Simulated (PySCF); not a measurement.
# Substituent effects on chemical shifts

Parent skeleton `[CH:1]1=[CH:2][CH2:3][O:4][CH2:5]1`; one hydrogen on atom 1 is replaced by X. Hydrogens on one atom are averaged.

[PySCF: GFN2-xTB geometry; GIAO PBE0/pcSseg-1 shieldings; equivalent nuclei averaged; no relativistic terms; gas phase; single conformer]

Shifts are taken against calculated references (same method and geometry level): ¹³C (σ = 186.93 ppm) and ¹H (σ = 31.72 ppm) against TMS; ¹⁷O (σ = 336.08 ppm) against H2O.

Parent (X = H): C1 134.2, C2 134.2, C3 82.0, O4 25.5, C5 82.0, H(C2) 5.98, H(C3) 5.07, H(C5) 5.07 ppm. Effects are Δδ = δ(X) − δ(H), positive for deshielding.

Problem. Give Δδ (ppm) for X = NMe2, OCHF2, isopropenyl, SO2CF3, CH2Cl.

Solution. 
```tsv
X	SMILES	C1	C2	C3	O4	C5	H(C2)	H(C3)	H(C5)
NMe2	CN(C)C1=CCOC1	+17.7	-38.8	+0.4	-1.9	-2.7	-1.77	+0.10	-0.10
OCHF2	FC(F)OC1=CCOC1	+22.9	-29.7	-1.5	-10.4	-4.5	-1.02	+0.11	-0.07
isopropenyl	C=C(C)C1=CCOC1	+13.0	-2.7	+1.2	-0.7	-1.0	-0.06	+0.13	+0.09
SO2CF3	O=S(=O)(C1=CCOC1)C(F)(F)F	+11.5	+21.6	+1.0	+1.9	-2.5	+1.10	+0.31	+0.22
CH2Cl	ClCC1=CCOC1	+10.9	+0.7	+0.5	-0.5	-0.4	+0.02	+0.03	+0.01
```

Problem. Which position responds most, and to which substituents?

Solution. C2: from -38.8 ppm with NMe2 to +21.6 ppm with SO2CF3.

Experimental scales use liquid or dissolved standards, which lie at an offset from isolated H2O (liquid H2O: subtract about 36 ppm).

Cost: 6 timed runs behind this (PBE0/pcSseg-1 NMR shielding; inputs of 11 to 19 atoms) needed 7.2 to 66 s of wall time each (median 36 s), on one thread of various Arm Neoverse and Intel Xeon processors (where recorded). Some hosts were shared with other jobs, which can slow a run.
